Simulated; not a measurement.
A set of 12 reactions (ligand exchange), with CCSD(T)/CBS values in kJ/mol:

```csv
reaction,ΔE
`[CH3][AlH][N]=C=O` + `O[SiH3]` → `[CH3][AlH][O][SiH3]` + `N=C=O`,-13.4
`FC[CH](F)[GeH3]` + `NC#CO` → `NC#C[O][GeH3]` + `FCCF`,-59.0
`OCO[SiH3]` + `[OH][Zn][O][SiH3]` → `[SiH3][O][Zn][O][SiH3]` + `OCO`,-32.5
`[NH2][GaH][AlH2]` + `C/C=C/N` → `C/C=C\[NH][AlH2]` + `[NH2][GaH2]`,-85.3
`CC(Cl)B(F)F` + HCl → `FB(F)Cl` + `CCCl`,-75.6
`[SiH3][SiH2][GeH2][GeH2][GeH2][SiH3]` + `B[SeH]` → `B[Se][SiH2][SiH3]` + `[SiH3][GeH2][GeH2][GeH3]`,-23.9
`O[Si](F)(Cl)Cl` + CH₃NH₂ → `CN[Si](O)(F)Cl` + HCl,19.0
`OB(F)[SiH2][SiH3]` + HBr → `OB(F)[SiH2]Br` + SiH₄,-92.1
`BCB(C)F` + `N[SiH]1CN1` → `BN[SiH]1CN1` + `CB(C)F`,-121.9
`[F][Al]([F])[I]` + `[AlH2][SH]` → `[F][Al]([F])[S][AlH2]` + HI,7.4
`C[N](C)[Mg][OH]` + H₂S → `C[N](C)[Mg][SH]` + H₂O,-18.8
`[SiH3][SnH2][Cl]` + `C[SeH]` → `C[Se][SnH2][Cl]` + SiH₄,-56.6
```

Program: an electronic-structure code. Geometries: PBE0-D4/def2-TZVP. ΔE: electronic, gas phase. CCSD(T)/CBS is the MP2 limit (def2-TZVPP, def2-QZVPP) plus CCSD(T) − MP2 in def2-TZVPP, frozen cores. This one scheme is used for every species. Double bonds are as drawn, so ΔE can hold a change between cis and trans. Functionals use def2-TZVPP. B3LYP here is the variant with VWN-RPA as its local correlation; programs differ in this. def2 core potentials past Kr. For Br, Ga, Ge, I, Mg, Se, Sn outer-core shells are correlated without core-valence functions, which leaves a few kJ/mol of doubt a bond. Scalar relativity is left out up to krypton. One conformer a species, not always the lowest. Close contacts that the SMILES don't draw, and that count in the energies: Al···F 1.99 Å in `[F][Al]([F])[S][AlH2]`.

Give the mean, mean absolute and largest difference (level minus CCSD(T)/CBS, kJ/mol) for: PBE-D4, ωB97M-V, PBE0, B3LYP, HF/def2-TZVPP, MP2/def2-TZVPP, SCS-MP2/def2-TZVPP, CCSD/def2-TZVPP, CCSD(T)/def2-TZVPP, HF/def2-QZVPP, MP2/def2-QZVPP, SCS-MP2/def2-QZVPP, MP2/CBS(def2), CCSD/CBS(def2). (Estimate.)

The program gave:
```json
{"level": "PBE-D4", "mean": "4.5", "mean absolute": "6.0", "largest": "14.6"}
{"level": "ωB97M-V", "mean": "-0.4", "mean absolute": "2.1", "largest": "-6.0"}
{"level": "PBE0", "mean": "2.8", "mean absolute": "5.4", "largest": "13.4"}
{"level": "B3LYP", "mean": "0.6", "mean absolute": "5.2", "largest": "-8.4"}
{"level": "HF/def2-TZVPP", "mean": "-4.7", "mean absolute": "9.3", "largest": "-25.3"}
{"level": "MP2/def2-TZVPP", "mean": "-2.5", "mean absolute": "3.3", "largest": "-12.1"}
{"level": "SCS-MP2/def2-TZVPP", "mean": "-2.8", "mean absolute": "4.1", "largest": "-12.0"}
{"level": "CCSD/def2-TZVPP", "mean": "0.0", "mean absolute": "2.3", "largest": "7.0"}
{"level": "CCSD(T)/def2-TZVPP", "mean": "-0.1", "mean absolute": "2.5", "largest": "5.5"}
{"level": "HF/def2-QZVPP", "mean": "-5.1", "mean absolute": "9.5", "largest": "-26.8"}
{"level": "MP2/def2-QZVPP", "mean": "-2.6", "mean absolute": "4.0", "largest": "-11.6"}
{"level": "SCS-MP2/def2-QZVPP", "mean": "-2.9", "mean absolute": "4.7", "largest": "-10.5"}
{"level": "MP2/CBS(def2)", "mean": "-2.4", "mean absolute": "4.4", "largest": "-10.4"}
{"level": "CCSD/CBS(def2)", "mean": "0.1", "mean absolute": "1.4", "largest": "3.5"}
```

The largest T1 diagnostic in the set is 0.018, for `N=C=O` (customary mark 0.02).

CCSD(T)/CBS is a level of theory with its own doubt, and the functionals carry their triple-zeta basis error, so these figures describe this set and don't rank the functionals.

Wall times of runs on species here (2 to 20 atoms): PBE-D4/def2-TZVPP single point (46 runs), 0.2 to 14 s each on 2 to 6 threads, plus one NVIDIA H100 GPU for 3 of the runs; B97M-V/def2-TZVPP single point (38 runs), 0.55 to 40 s each on 2 to 6 threads, plus one NVIDIA H100 GPU for 3 of the runs; wB97M-V/def2-TZVPP single point (46 runs), 0.55 to 42 s each on 2 to 6 threads, plus one NVIDIA H100 GPU for 3 of the runs; MP2/def2-QZVPP single point (33 runs), 4.3 to 98 s each on 2 to 6 threads, plus one NVIDIA H100 GPU for 2 of the runs; PBE0-D4/def2-TZVP relaxation (46 runs), 0.6 s to 2.5 min each on 2 to 6 threads, plus one NVIDIA H100 GPU for 3 of the runs; PBE0-D4/def2-TZVP vibrational analysis (37 runs), 0.8 s to 11 min each on 2 to 4 threads, plus one NVIDIA H100 GPU for 2 of the runs. They ran on various AMD EPYC, Arm Neoverse and Intel Xeon processors (where recorded). Some hosts and some GPUs were shared, so the times are rough. The program was a development build.
